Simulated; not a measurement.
# Nudged elastic band run: ClGaH$_{3}$PSeTe

Input file:

```yaml
crystal:
  periodic: [false, false, false]
  atoms:
    - { symbol: Cl, position_ang: [0.669206, -3.083705, 0.49664] }
    - { symbol: Ga, position_ang: [0.65955, -0.920393, 0.247813] }
    - { symbol: Se, position_ang: [0.888847, 0.310035, 2.241791] }
    - { symbol: P, position_ang: [0.363968, -0.068216, -1.906462] }
    - { symbol: Te, position_ang: [-2.109985, -0.023497, -1.249719] }
    - { symbol: H, position_ang: [0.879174, 1.589282, 1.480837] }
    - { symbol: H, position_ang: [0.627435, 1.306483, -1.554969] }
    - { symbol: H, position_ang: [-1.886196, 0.83291, 0.188168] }
basis:
  gaussian: { orbitals: def2-SVP }
hamiltonian:
  xc: revpbe
  dispersion: d4
neb:
  order_check: false
  images: 7
  f_tol: 0.05
  max_iterations: 60
  initial_path: idpp
  final_atoms:
    - { symbol: Cl, position_ang: [0.09326543, -2.79603205, 0.64892107] }
    - { symbol: Ga, position_ang: [0.56253376, -0.67541788, 0.40176024] }
    - { symbol: Se, position_ang: [1.41029335, 0.40290217, 2.31684548] }
    - { symbol: P, position_ang: [0.2706244, 0.20742003, -1.75146182] }
    - { symbol: Te, position_ang: [-2.03666516, 0.55277942, -0.62502977] }
    - { symbol: H, position_ang: [1.67617395, 1.63935579, 1.53285053] }
    - { symbol: H, position_ang: [0.67860557, 1.52742231, -1.32565237] }
    - { symbol: H, position_ang: [-2.5628323, -0.91553079, -1.25413436] }
```

Command:

```bash
$ dft run input.yaml --threads 2 --pin off --max-ram 3072MiB --backend cpu --events-out ev --progress --plain --runs-dir out
```

Output, in part (warnings, iteration lines, the closing report on the highest movable image, with atoms numbered from 0):

```
NEB end point (image 0): max|allowed force component| = 1.375e-2 eV/Å (the criterion of neb.relax_end_points is 1.000e-2)
NEB end point (image 8): max|allowed force component| = 1.344e-2 eV/Å (the criterion of neb.relax_end_points is 1.000e-2)
NEB iter   1: max|band force component| = 7.871e-1 eV/Å  barrier→ = 0.2339 eV  barrier← = 0.2735 eV  Δτ_max = 0.2000 Å  (255 SCF iters)
NEB iter   2: max|band force component| = 5.262e-1 eV/Å  barrier→ = 0.1572 eV  barrier← = 0.1967 eV  Δτ_max = 0.1171 Å  (208 SCF iters)
NEB iter   3: max|band force component| = 1.211e-1 eV/Å  barrier→ = 0.1186 eV  barrier← = 0.1582 eV  CI = image 4  Δτ_max = 0.0523 Å  (205 SCF iters)
NEB iter   4: max|band force component| = 7.116e-2 eV/Å  barrier→ = 0.1141 eV  barrier← = 0.1536 eV  CI = image 4  Δτ_max = 0.1149 Å  (205 SCF iters)
NEB iter   5: max|band force component| = 1.378e-1 eV/Å  barrier→ = 0.1118 eV  barrier← = 0.1513 eV  CI = image 4  Δτ_max = 0.0573 Å  (202 SCF iters)
NEB iter   6: max|band force component| = 6.941e-2 eV/Å  barrier→ = 0.1107 eV  barrier← = 0.1502 eV  CI = image 4  Δτ_max = 0.0570 Å  (204 SCF iters)
NEB iter   7: max|band force component| = 7.314e-2 eV/Å  barrier→ = 0.1095 eV  barrier← = 0.1491 eV  CI = image 4  Δτ_max = 0.0286 Å  (207 SCF iters)
NEB iter   8: max|band force component| = 4.652e-2 eV/Å  barrier→ = 0.1083 eV  barrier← = 0.1478 eV  CI = image 4  Δτ_max = 0.0286 Å  (205 SCF iters)
NEB iter   9: max|band force component| = 4.652e-2 eV/Å  barrier→ = 0.1075 eV  barrier← = 0.1471 eV  CI = image 4  Δτ_max = 0.0571 Å  (28 SCF iters)
NEB iter  10: max|band force component| = 1.374e-1 eV/Å  barrier→ = 0.1058 eV  barrier← = 0.1453 eV  CI = image 4  Δτ_max = 0.1139 Å  (29 SCF iters)
NEB iter  11: max|band force component| = 8.377e-2 eV/Å  barrier→ = 0.1056 eV  barrier← = 0.1451 eV  CI = image 4  Δτ_max = 0.1151 Å  (206 SCF iters)
NEB iter  12: max|band force component| = 1.345e-1 eV/Å  barrier→ = 0.1012 eV  barrier← = 0.1408 eV  CI = image 4  Δτ_max = 0.0576 Å  (206 SCF iters)
NEB iter  13: max|band force component| = 2.014e-1 eV/Å  barrier→ = 0.1003 eV  barrier← = 0.1398 eV  CI = image 4  Δτ_max = 0.0287 Å  (200 SCF iters)
NEB iter  14: max|band force component| = 5.628e-2 eV/Å  barrier→ = 0.0997 eV  barrier← = 0.1392 eV  CI = image 4  Δτ_max = 0.0571 Å  (208 SCF iters)
NEB iter  15: max|band force component| = 4.592e-2 eV/Å  barrier→ = 0.0988 eV  barrier← = 0.1383 eV  CI = image 4  Δτ_max = 0.0346 Å  (205 SCF iters)
NEB iter  16: max|band force component| = 7.780e-2 eV/Å  barrier→ = 0.0979 eV  barrier← = 0.1374 eV  CI = image 4  Δτ_max = 0.0574 Å  (29 SCF iters)
NEB iter  17: max|band force component| = 5.182e-2 eV/Å  barrier→ = 0.0971 eV  barrier← = 0.1366 eV  CI = image 4  Δτ_max = 0.0574 Å  (200 SCF iters)
NEB iter  18: max|band force component| = 5.925e-2 eV/Å  barrier→ = 0.0963 eV  barrier← = 0.1358 eV  CI = image 4  Δτ_max = 0.0287 Å  (206 SCF iters)
NEB iter  19: max|band force component| = 2.861e-2 eV/Å  barrier→ = 0.0956 eV  barrier← = 0.1351 eV  CI = image 4  Δτ_max = 0.0341 Å  (203 SCF iters)
NEB iter  20: max|band force component| = 5.591e-2 eV/Å  barrier→ = 0.0948 eV  barrier← = 0.1344 eV  CI = image 4  Δτ_max = 0.0570 Å  (29 SCF iters)
NEB iter  21: max|band force component| = 2.011e-2 eV/Å  barrier→ = 0.0941 eV  barrier← = 0.1336 eV  CI = image 4  Δτ_max = 0.0432 Å  (204 SCF iters)
NEB iter  22: max|band force component| = 8.174e-2 eV/Å  barrier→ = 0.0933 eV  barrier← = 0.1328 eV  CI = image 4  Δτ_max = 0.0909 Å  (30 SCF iters)
NEB iter  23: max|band force component| = 7.473e-2 eV/Å  barrier→ = 0.0923 eV  barrier← = 0.1319 eV  CI = image 4  Δτ_max = 0.1139 Å  (202 SCF iters)
NEB iter  24: max|band force component| = 2.046e-1 eV/Å  barrier→ = 0.0917 eV  barrier← = 0.1313 eV  CI = image 4  Δτ_max = 0.0570 Å  (200 SCF iters)
NEB iter  25: max|band force component| = 5.224e-2 eV/Å  barrier→ = 0.0912 eV  barrier← = 0.1308 eV  CI = image 4  Δτ_max = 0.0977 Å  (193 SCF iters)
NEB iter  26: max|band force component| = 3.299e-2 eV/Å  barrier→ = 0.0908 eV  barrier← = 0.1303 eV  CI = image 4  Δτ_max = 0.0277 Å  (197 SCF iters)
NEB iter  27: max|band force component| = 7.986e-2 eV/Å  barrier→ = 0.0903 eV  barrier← = 0.1299 eV  CI = image 4  Δτ_max = 0.0752 Å  (29 SCF iters)
NEB iter  28: max|band force component| = 3.275e-2 eV/Å  barrier→ = 0.0898 eV  barrier← = 0.1294 eV  CI = image 4  Δτ_max = 0.0304 Å  (199 SCF iters)
NEB iter  29: max|band force component| = 8.351e-2 eV/Å  barrier→ = 0.0894 eV  barrier← = 0.1289 eV  CI = image 4  Δτ_max = 0.0609 Å  (29 SCF iters)
NEB iter  30: max|band force component| = 4.586e-2 eV/Å  barrier→ = 0.0890 eV  barrier← = 0.1285 eV  CI = image 4  Δτ_max = 0.0342 Å  (201 SCF iters)
NEB iter  31: max|band force component| = 9.808e-2 eV/Å  barrier→ = 0.0887 eV  barrier← = 0.1282 eV  CI = image 4  Δτ_max = 0.1153 Å  (29 SCF iters)
NEB iter  32: max|band force component| = 7.210e-2 eV/Å  barrier→ = 0.0882 eV  barrier← = 0.1277 eV  CI = image 4  Δτ_max = 0.1143 Å  (202 SCF iters)
NEB iter  33: max|band force component| = 4.457e-2 eV/Å  barrier→ = 0.0879 eV  barrier← = 0.1274 eV  CI = image 4  Δτ_max = 0.0000 Å  (410 SCF iters)
Total energy: -146851.51260133 eV, -5396.6935485685 hartree
Atom 0 at    -0.098983    -2.358416     1.299397 Å, force    -0.002393    -0.000243     0.002800 eV/Å
Atom 1 at     0.609467    -0.463607     0.474649 Å, force     0.000035     0.000322     0.000163 eV/Å
Atom 2 at     1.867013     0.800563     1.997526 Å, force     0.000832     0.000233    -0.000760 eV/Å
Atom 3 at     0.167777     0.079884    -1.752909 Å, force     0.002088     0.003213     0.000788 eV/Å
Atom 4 at    -2.352393    -0.338618    -1.594593 Å, force    -0.001039     0.000044    -0.003036 eV/Å
Atom 5 at     2.032834     1.893593     1.002023 Å, force     0.002513    -0.000938    -0.001515 eV/Å
Atom 6 at     0.136793     1.474382    -1.364494 Å, force    -0.004123    -0.000854     0.002247 eV/Å
Atom 7 at    -2.270509    -1.144882    -0.117500 Å, force     0.002086    -0.001777    -0.000686 eV/Å
Dipole moment:     0.041105     0.397365    -0.137992 e Å
```

The run converged. The band force fell under the threshold earlier too, but the program's further tests of the path sent the band on. A vibrational analysis at the climbing image gives one clearly imaginary mode, 109i cm⁻¹: a first-order saddle point.

Final band (atoms are numbered from 1 in the order of the input):

| image | path coordinate (Å) | energy (kcal/mol) | dihedral Ga2–P4–Te5–H8 (°) |
| --- | --- | --- | --- |
| 0 | 0.00 | 0.0 | 52 |
| 1 | 0.87 | 0.5 | 47 |
| 2 | 1.74 | 1.1 | 38 |
| 3 | 2.61 | 1.4 | 28 |
| 4 | 3.48 | 2.0 | -14 |
| 5 | 3.97 | 1.6 | -39 |
| 6 | 4.47 | 0.5 | -61 |
| 7 | 4.96 | -0.6 | -80 |
| 8 | 5.46 | -0.9 | -93 |

Time of the run: 5.6 min on 2 threads of Intel(R) Xeon(R) 6975P-C (Granite Rapids) (shared host), peak memory 0.26 GiB.
